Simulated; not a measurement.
Correlation energies from several functionals, in hartree. Species: Ca [Ar] 4s2; Tc [Kr] 4d5 5s2. Method: non-relativistic Kohn-Sham, exchange-only PBE, spin-polarised, spherical densities, point nucleus; computed with a radial shooting solver on a logarithmic mesh with Libxc functionals. Every spin shell is full or empty, so the densities are truly spherical. Functionals are evaluated on that one density, not self-consistently.

functional        Ca       Tc
PW92         -1.5748  -3.9336
PBEsol      -0.89818  -2.4407
P86         -0.88757  -2.4413
OP (B88)    -0.79519  -2.0002
revTPSS     -0.79732  -2.1751
SCAN        -0.77198  -2.1576
r2SCAN      -0.77936  -2.1747
Tao-Mo      -0.71509  -2.0600

Of two timed runs behind this, the shorter took 0.15 s of wall time and the longer 0.21 s, on one thread (processor not recorded).
